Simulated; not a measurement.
Species: Ho2+. Configuration: [Xe] 4f11 (the NIST ground configuration). All-electron calculation, scalar-relativistic Kohn-Sham, PBE, spin-polarised, spherical densities, finite nucleus; open shells are filled with parallel spins first (spin-orbit coupling, left out, can overturn this in heavy ions); Fermi nuclear charge, rms radius 5.2022 fm. Program: a radial shooting solver on a logarithmic mesh with Libxc functionals.

X-ray form factor f0, the Fourier transform of the density (f0(0) = 65):

| sin(theta)/lambda (1/angstrom) | f0 (electrons) |
|---|---|
| 0.05 | 64.316 |
| 0.1 | 62.391 |
| 0.15 | 59.545 |
| 0.2 | 56.176 |
| 0.25 | 52.639 |
| 0.3 | 49.184 |
| 0.4 | 43.001 |
| 0.5 | 37.895 |
| 0.6 | 33.646 |
| 0.8 | 26.940 |
| 1 | 22.147 |
| 1.25 | 18.284 |
| 1.5 | 15.855 |
| 2 | 12.335 |

Cost: the run behind this took 0.39 s (wall time) on one thread (processor not recorded).
